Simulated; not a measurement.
Rg, 111 electrons, occupied as [Rn] 5f13.5 6d10 7s1 7p0.5 (fractional occupations, a model configuration). Method: Dirac Kohn-Sham, BLYP, spin-unpolarised, spherical densities, finite nucleus; open shells fill j = l - 1/2 first; Fermi nuclear charge, rms radius 6.05 fm (estimated from 0.836 A^(1/3) + 0.57 fm); computed with a radial shooting solver on a logarithmic mesh with Libxc functionals.

Spin-orbit splittings of the eigenvalues, e(l+1/2) - e(l-1/2), with zeta = 2 splitting/(2l+1) and mean radii in bohr:

\begin{tabular}{lrrrrr}
shell & occ. & splitting (eV) & zeta (eV) & <r> j=l-1/2 & <r> j=l+1/2 \\ \hline
2p & 6 & 10300 & 6867 & 0.03187 & 0.04508 \\
3p & 6 & 2484 & 1656 & 0.1003 & 0.1239 \\
3d & 10 & 429.5 & 171.8 & 0.1056 & 0.1120 \\
4p & 6 & 704.7 & 469.8 & 0.2284 & 0.2715 \\
4d & 10 & 115.0 & 45.99 & 0.2630 & 0.2745 \\
4f & 14 & 33.68 & 9.624 & 0.2539 & 0.2593 \\
5p & 6 & 200.3 & 133.5 & 0.4696 & 0.5547 \\
5d & 10 & 28.58 & 11.43 & 0.5879 & 0.6136 \\
5f & 13.5 & 5.899 & 1.686 & 0.7190 & 0.7363 \\
6p & 6 & 40.76 & 27.17 & 1.017 & 1.255 \\
6d & 10 & 2.926 & 1.170 & 1.714 & 1.880 \\
7p & 0.5 & 1.945 & 1.296 & 3.451 & 5.355 \\
\end{tabular}

Cost: the calculation behind this took 0.17 s of wall time on one thread (processor not recorded).
